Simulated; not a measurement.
All-electron atom: the neodymium ion Nd3+ in [Xe] 4f3.

Method: scalar-relativistic Kohn-Sham, PBE, spin-polarised, spherical densities, finite nucleus; open shells are filled with parallel spins first (spin-orbit coupling, left out, can overturn this in heavy ions); Fermi nuclear charge, rms radius 4.9123 fm; computed with a radial shooting solver on a logarithmic mesh with Libxc functionals.

Energy parts (eV):
part                      energy
total                 -261830.33
kinetic                278646.56
electron-nucleus      -634187.79
Hartree                 99731.31
exchange-correlation    -6020.41

Orbitals (lengths in bohr, moments of r in powers of bohr; r(max) is where P^2 peaks):
orbital  occ.  eigenvalue (eV)      <r^2>   r(max)   <1/r>
1s up       1        -43427.78  0.0007600  0.01510   66.04
1s down     1        -43427.78  0.0007600  0.01510   66.04
2s up       1        -7049.979    0.01203  0.08550   15.26
2s down     1        -7049.970    0.01203  0.08550   15.26
2p up       3        -6305.783   0.009625  0.06892   14.39
2p down     3        -6305.778   0.009625  0.06892   14.39
3s up       1        -1554.579    0.08107   0.2438   5.561
3s down     1        -1553.673    0.08100   0.2437   5.563
3p up       3        -1319.841    0.08112   0.2388   5.254
3p down     3        -1318.940    0.08104   0.2387   5.257
3d up       5        -993.9691    0.06886   0.1961   4.986
3d down     5        -993.2726    0.06876   0.1961   4.988
4s up       1        -334.7626     0.4149   0.5649   2.330
4s down     1        -332.3320     0.4146   0.5647   2.331
4p up       3        -257.7340     0.4681   0.5895   2.148
4p down     3        -255.2922     0.4679   0.5892   2.149
4d up       5        -148.1487     0.5732   0.6175   1.882
4d down     5        -145.7017     0.5738   0.6171   1.882
4f up       3         -31.6940      1.191   0.6501   1.346
4f down     0         -29.5082      1.257   0.6509   1.329
5s up       1         -68.0517      2.295    1.301  0.9258
5s down     1         -66.6378      2.333    1.308  0.9162
5p up       3         -48.5168      3.021    1.459  0.7978
5p down     3         -47.4451      3.084    1.471  0.7875
5d up       0         -24.3555      5.800    1.907  0.5683
5d down     0         -23.8246      5.974    1.932  0.5581
6s up       0         -21.4531      11.81    3.052  0.3933
6s down     0         -21.1695      12.01    3.078  0.3902

The highest occupied level is 4f up at -31.694 eV. The spin density at the nucleus is 0.428 e/bohr^3 (1s 0.007, 2s -0.221, 3s -4.958, 4s -0.185, 5s 5.786). The electron density at the nucleus is 4.724e+05 e/bohr^3 (large components only). Summed over all electrons, <r^2> = 37.31 bohr^2, which gives a Langevin (diamagnetic) susceptibility term of -29.5 x 10^-6 cm^3/mol.

Time and hardware: the run behind this took 0.27 s of wall time on one thread (processor not recorded).
